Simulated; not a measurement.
Values are calculated unless marked as measured or tabulated.
Species: Rf3+. Configuration: [Rn] 5f14 7s1.

Code: a radial shooting solver on a logarithmic mesh with Libxc functionals. Model: scalar-relativistic Kohn-Sham, Slater X-alpha with alpha = 0.686, spin-polarised, spherical densities, finite nucleus; open shells are filled with parallel spins first (spin-orbit coupling, left out, can overturn this in heavy ions); Fermi nuclear charge, rms radius 5.95 fm (estimated from 0.836 A^(1/3) + 0.57 fm).

Energy parts (hartree):
| part | energy |
|---|---|
| total | -38446.3358 |
| kinetic | 48076.2462 |
| electron-nucleus | -99871.9629 |
| Hartree | 13928.4126 |
| exchange | -579.0317 |

Orbitals (lengths in bohr, moments of r in powers of bohr):
orbital  occ.  eigenvalue (hartree)      <r^2>       <r^4>
1s up       1             -5791.554  0.0001813   9.881e-08
1s down     1             -5791.553  0.0001813   9.881e-08
2s up       1             -1139.135   0.002662  0.00001264
2s down     1             -1139.135   0.002662  0.00001264
2p up       3             -898.3404   0.002577  0.00001338
2p down     3             -898.3401   0.002577  0.00001338
3s up       1             -299.2890    0.01715   0.0004454
3s down     1             -299.2888    0.01715   0.0004454
3p up       3             -234.2143    0.01949   0.0005948
3p down     3             -234.2142    0.01949   0.0005948
3d up       5             -188.1758    0.01645   0.0004694
3d down     5             -188.1757    0.01645   0.0004694
4s up       1             -82.27157    0.07723    0.008498
4s down     1             -82.27124    0.07723    0.008498
4p up       3             -61.12765    0.09392     0.01276
4p down     3             -61.12726    0.09392     0.01276
4d up       5             -43.58945     0.1013     0.01557
4d down     5             -43.58904     0.1013     0.01557
4f up       7             -26.30523    0.09400     0.01510
4f down     7             -26.30488    0.09400     0.01510
5s up       1             -20.27057     0.3079      0.1320
5s down     1             -20.27018     0.3079      0.1320
5p up       3             -13.37680     0.4033      0.2306
5p down     3             -13.37631     0.4033      0.2306
5d up       5              -7.23975     0.5371      0.4311
5d down     5              -7.23894     0.5370      0.4309
6s up       1              -3.85428      1.446       2.990
6s down     1              -3.85085      1.441       2.964
6p up       3              -2.23012      2.324       8.018
6p down     3              -2.21894      2.289       7.716
5f up       7              -1.65470      1.048       2.144
5f down     7              -1.65177      1.038       2.072
7s up       1              -1.03357      8.113       92.39
7s down     0              -0.96491      7.961       90.22

The highest occupied level is 7s up at -28.125 eV. Summed over all electrons, <r^2> = 51.24 bohr^2, which gives a Langevin (diamagnetic) susceptibility term of -40.6 x 10^-6 cm^3/mol. For comparison, the ionisation energy in NIST's Atomic Spectra Database is 31.87 eV (theoretical). In exact Kohn-Sham theory the highest level is minus the ionisation energy, but local and semilocal functionals leave it too shallow, through self-interaction and a potential that decays too fast; potentials with the right tail come closer. Spin moment in Bohr magnetons: 1. The spin density at the nucleus is 814.1 e/bohr^3 (1s 2.6, 2s 0.6, 3s 0.3, 4s -0.2, 5s 0.2, 6s -10.7, 7s 821.3). The electron density at the nucleus is 1.942e+07 e/bohr^3 (large components only).

The calculation behind this took 0.3 s (wall time) on one thread (processor not recorded).
